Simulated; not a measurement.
Born–Oppenheimer molecular dynamics of C₂H₆OSSi (11 atoms, charge 0, multiplicity 1). It starts at the highest image of a converged band. Of that band: Neighbouring images differ by up to 2.1 eV, so the band resolves the path poorly. A vibrational analysis at the climbing image gives one clearly imaginary mode, 1062i cm⁻¹: a first-order saddle point.

The calculation used an electronic-structure code, RKS B3LYP/def2-SVP.

```yaml
ensemble: NVE (velocity Verlet)
time_step: 0.5 fs
steps_asked: 200
starting_velocities_drawn_for: 100 K
seed: 6104
```

First frame:

```xyz
11
Properties=species:S:1:pos:R:3
C 0.479 0.016 1.882
C 0.263 0.325 0.590
O 0.661 1.477 0.034
Si -0.810 -1.036 -0.746
S -0.024 -0.113 -2.562
H 0.035 -0.882 2.316
H 1.115 0.643 2.514
H 0.626 1.385 -0.942
H -1.176 -0.044 0.384
H 0.106 -2.157 -0.412
H -1.211 0.330 -3.038
```

**Question.** What does the run give?

**Answer.** All steps were run.

```
steps done                                               : 200
time covered                                             : 100 fs
mean temperature over the second half                    : 1182 K
spread of the potential energy over the second half      : 19.1 meV per atom
mean potential energy of the second half above the start : -114.4 meV per atom
```

The conserved energy stayed within 0.2 meV per atom of its start (net change -0.11 meV per atom), so the integration is sound. The system heated up, since it started high on the potential surface and ran downhill. A run of 0.1 ps of so small a system gives no equilibrium averages. The orbitals stay closed-shell, which can raise the energy where a bond breaks towards radicals; this wasn't checked here.

**Question.** What happens to the structure?

**Answer.** The step under study would form C2–H9 and break Si4–H9. These pairs go: C2–H9 1.50 → 2.91 Å, Si4–H9 1.55 → 1.56 Å. In the last frame they stand as before the step (other bonds may differ from the relaxed reactants and products). It ends as one piece, C2H6OSSi. Pairs count as bonded within 1.25 times the sum of covalent radii (0.12 Å more for H–H). This is one draw of velocities; another would differ in detail.

**Question.** How do temperature and energy run in time?

**Answer.** 
| time (fs) | T (K) | potential energy less start (eV) | conserved less start (meV/atom) |
| --- | --- | --- | --- |
| 0.0 | 100 | 0.000 | 0.00 |
| 3.0 | 60 | 0.047 | 0.05 |
| 6.0 | 34 | 0.078 | 0.05 |
| 9.0 | 49 | 0.060 | 0.02 |
| 12.0 | 50 | 0.059 | 0.06 |
| 15.0 | 115 | -0.017 | 0.05 |
| 18.0 | 263 | -0.190 | 0.06 |
| 21.0 | 581 | -0.558 | 0.10 |
| 24.0 | 1203 | -1.283 | 0.00 |
| 27.0 | 1834 | -2.020 | -0.16 |
| 30.0 | 1899 | -2.094 | -0.14 |
| 33.0 | 1428 | -1.546 | -0.06 |
| 36.0 | 905 | -0.936 | 0.02 |
| 39.0 | 673 | -0.666 | 0.05 |
| 42.0 | 775 | -0.787 | -0.06 |
| 45.0 | 971 | -1.013 | -0.03 |
| 48.0 | 1208 | -1.289 | -0.08 |
| 51.0 | 1305 | -1.403 | -0.10 |
| 54.0 | 1292 | -1.387 | -0.04 |
| 57.0 | 1375 | -1.484 | -0.04 |
| 60.0 | 1438 | -1.559 | -0.20 |
| 63.0 | 1010 | -1.058 | 0.06 |
| 66.0 | 890 | -0.918 | 0.03 |
| 69.0 | 1056 | -1.113 | -0.09 |
| 72.0 | 1045 | -1.100 | -0.01 |
| 75.0 | 971 | -1.014 | -0.01 |
| 78.0 | 920 | -0.954 | 0.00 |
| 81.0 | 1005 | -1.052 | 0.05 |
| 84.0 | 1273 | -1.365 | -0.05 |
| 87.0 | 1431 | -1.549 | -0.07 |
| 90.0 | 1387 | -1.498 | -0.05 |
| 93.0 | 1214 | -1.297 | -0.01 |
| 96.0 | 1208 | -1.289 | -0.03 |
| 99.0 | 1298 | -1.394 | -0.09 |

The run took 8.1 min on 2 threads of Arm Neoverse V2 (shared host), peak memory 0.24 GiB.
